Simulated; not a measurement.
Problem. Charge is removed step by step from the 2p up level of O+, starting from [He] 2s2 2p(up 3, down 0). Level of theory: non-relativistic Kohn-Sham, TPSS, spin-polarised, spherical densities, point nucleus; meta-GGA in the generalised Kohn-Sham scheme (a radial shooting solver on a logarithmic mesh with Libxc functionals). At the starting occupation the eigenvalue is -26.638 eV. Estimate the energy to remove one whole electron from this level, the eigenvalue at the end, and how far E(n) bends from a straight line.

Solution. Delta-SCF 35.744 eV; final eigenvalue -45.290 eV; the deviation from the straight line is -2.333 eV at 0.5 electron removed, the largest on the grid computed. Slater's transition state (half an electron removed) gives 35.633 eV. Integrating minus the eigenvalue over the occupation (Janak's theorem) gives 35.744 eV. The mean slope of the eigenvalue, de/dn, is 18.7 eV per electron. Ionisation energy of O+ in the NIST Atomic Spectra Database: 35.121 eV (measured).

Timing: 5 timed runs behind this needed 0.12 to 0.2 s of wall time each (median 0.15 s), on one thread (processor not recorded).
